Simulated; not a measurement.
A set of 12 reactions (redistribution), with CCSD(T)/CBS values in kJ/mol:

| reaction | ΔE |
| --- | --- |
| `S=C[SiH2]S` + `[OH][Al]([F])[SeH]` → `S=C[SiH2][SeH]` + `[OH][Al]([F])[SH]` | 4.1 |
| `[F][AlH][O][SiH3]` + `C=[CH][Ge]([F])([F])[F]` → `[F][Ge]([F])([F])[SiH3]` + `C=C[O][AlH][F]` | 159.9 |
| `C[SiH](O)Cl` + `F[Si](F)(F)[SiH](Cl)Cl` → `O[SiH](Cl)[SiH](Cl)Cl` + `C[Si](F)(F)F` | -21.7 |
| `C=[C](Cl)[AlH][CH3]` + `BC(B)=C` → `B[C](=C)[AlH][CH3]` + `BC(=C)Cl` | 0.6 |
| `F[SiH2][NH][AlH2]` + `C=CCO[SiH3]` → `C=CC[O][AlH2]` + `F[SiH2]N[SiH3]` | -0.2 |
| `N[SiH2]OC=O` + `C[SiH2][O][GeH3]` → `C[SiH2]O[SiH2]N` + `O=C[O][GeH3]` | -25.2 |
| `N#[C][AlH][Cl]` + `CN[SiH](C)S` → `C[NH][AlH][Cl]` + `C[SiH](S)C#N` | -19.9 |
| `F[SiH](F)N[SiH](Cl)Cl` + `C=C[SiH2][SiH2]F` → `F[SiH2][SiH](F)F` + `C=C[SiH2]N[SiH](Cl)Cl` | 36.5 |
| `C[SiH2]BO[SiH3]` + `BCCl` → `BO[SiH3]` + `C[SiH2]BCCl` | -20.9 |
| `C[S][Mg][F]` + `O=C=[N][AlH][Cl]` → `C[S][MgH]` + `O=C=[N][Al]([F])[Cl]` | 5.3 |
| `[SH][Sn]([SH])([Cl])[Cl]` + `O[SiH](F)[SiH2]Cl` → `[SH][Sn]([Cl])([Cl])[Cl]` + `O[SiH](F)[SiH2]S` | 14.1 |
| `[SiH3]OB1N[SiH2]1` + `B[SiH2]O` → `B1N[SiH2]1` + `O[SiH2]BO[SiH3]` | -27.2 |

Computed with an electronic-structure code on PBE0-D4/def2-TZVP structures; ΔE is electronic, products minus reactants. CCSD(T)/CBS adds triple-zeta CCSD(T) − MP2 to the extrapolated MP2 energy (def2 sets, frozen cores). This one scheme is used for every species. DFT in def2-TZVPP. B3LYP here is the variant with VWN-RPA as its local correlation; programs differ in this. def2 core potentials past Kr. For Ge, Mg, Se, Sn outer-core shells are correlated without core-valence functions, which leaves a few kJ/mol of doubt a bond. Scalar relativity is left out up to krypton. Each species was taken in one conformer, which may not be the lowest. Close contacts that the SMILES don't draw, and that count in the energies: Cl···B 2.17 Å in `C[SiH2]BCCl`.

Task: Give the mean, mean absolute and largest difference (level minus CCSD(T)/CBS, kJ/mol) for: PBE-D4, r2SCAN-D4, PBE0-D4, B2PLYP, PBE, r2SCAN, B3LYP, HF/def2-TZVPP, MP2/def2-TZVPP, SCS-MP2/def2-TZVPP, CCSD/def2-TZVPP, CCSD(T)/def2-TZVPP, SCS-MP2/def2-QZVPP, MP2/CBS(def2). (Estimate.)

Result: The calculation gave: 
```csv
level,mean,mean absolute,largest
PBE-D4,-5.6,5.9,-42.3
r2SCAN-D4,-2.7,3.7,-19.4
PBE0-D4,-3.3,3.7,-27.5
B2PLYP,-0.3,2.0,-7.2
PBE,-4.8,5.9,-43.4
r2SCAN,-2.5,3.6,-19.6
B3LYP,-0.8,4.0,-20.8
HF/def2-TZVPP,5.4,7.1,28.3
MP2/def2-TZVPP,0.3,2.2,10.6
SCS-MP2/def2-TZVPP,1.1,2.1,10.9
CCSD/def2-TZVPP,0.8,2.1,-7.3
CCSD(T)/def2-TZVPP,-0.4,1.2,-7.0
SCS-MP2/def2-QZVPP,1.5,2.0,10.8
MP2/CBS(def2),0.6,2.3,9.0
```

The largest T1 diagnostic in the set is 0.015, for `O=C[O][GeH3]` (customary mark 0.02).

CCSD(T)/CBS is a level of theory with its own doubt, and the functionals carry their triple-zeta basis error, so these figures describe this set and don't rank the functionals.

Wall times of runs on species here (5 to 14 atoms): PBE-D4/def2-TZVPP single point (48 runs), 0.95 to 8.5 s each on 2 to 4 threads, plus one NVIDIA H100 GPU for 4 of the runs; PBE0-D4/def2-TZVPP single point (48 runs), 1 to 6.5 s each on 2 to 4 threads, plus one NVIDIA H100 GPU for 4 of the runs; CCSD(T)/def2-QZVPP single point (4 runs), 7 to 17 s each on one NVIDIA H100 GPU, with 2 threads; MP2/def2-QZVPP single point (44 runs), 3.2 to 37 s each on 2 to 4 threads, plus one NVIDIA H100 GPU for 4 of the runs; CCSD(T)/def2-TZVPP single point (48 runs), 2 s to 14 min each on 2 to 4 threads, plus one NVIDIA H100 GPU for 7 of the runs; PBE0-D4/def2-TZVP vibrational analysis (33 runs), 25 s to 4.4 min each on 2 to 4 threads, plus one NVIDIA H100 GPU for 2 of the runs. They ran on various AMD EPYC, Arm Neoverse and Intel Xeon processors (where recorded). Some hosts and some GPUs were shared, so the times are rough. The program was a development build.
